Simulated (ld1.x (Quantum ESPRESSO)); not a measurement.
## P: excitation energies, all-electron against PAW

ld1.x (Quantum ESPRESSO) 7.5 input, shortened:

```
&input
   title='P', zed=15., rel=1, dft='BLYP', iswitch=3,
   config='[Ne] 3s2 3p3'
 /
 &inputp
   pseudotype=3, lpaw=.true., tm=.true., lloc=-1, rcloc=1.15,
   nlcc=.true., new_core_ps=.true.,
   which_augfun='PSQ', rmatch_augfun_nc=.true.
 /
4
3S  1  0   2.00   0.00  1.30  1.50  0.0
3S  1  0   0.00   1.30  1.30  1.50  0.0
3P  2  1   3.00   0.00  1.40  1.75  0.0
3P  2  1   0.00   0.35  1.40  1.75  0.0
 &test
   configts(1)='3s2 3p3'
 /
```

Energies are relative to the spin-unpolarised reference configuration 3s2 3p3; without spin polarisation the order of configurations can differ from experiment.

```json
{"valence configuration": "3s2 3p2", "charge": "+1", "ΔE all-electron (eV)": "9.576", "error AE − PS (meV)": "-1.4"}
{"valence configuration": "3s2 3p1", "charge": "+2", "ΔE all-electron (eV)": "28.588", "error AE − PS (meV)": "-9.7"}
{"valence configuration": "3s2 3p0", "charge": "+3", "ΔE all-electron (eV)": "58.259", "error AE − PS (meV)": "-43"}
{"valence configuration": "3s2 3p3.3", "charge": "-0.3", "ΔE all-electron (eV)": "-1.263", "error AE − PS (meV)": "+0.1"}
{"valence configuration": "3s1 3p4", "charge": "0", "ΔE all-electron (eV)": "8.555", "error AE − PS (meV)": "-0.6"}
{"valence configuration": "3s0 3p5", "charge": "0", "ΔE all-electron (eV)": "17.257", "error AE − PS (meV)": "-1.7"}
{"valence configuration": "3s1 3p0", "charge": "+4", "ΔE all-electron (eV)": "110.330", "error AE − PS (meV)": "-147"}
```

Levels in the configuration 3s2 3p1:

| level | all-electron (eV) | pseudo (eV) |
| --- | --- | --- |
| 3s | -33.837 | -33.854 |
| 3p | -24.163 | -24.178 |

Run time: the calculation behind this took 0.98 s on one thread (processor not recorded).
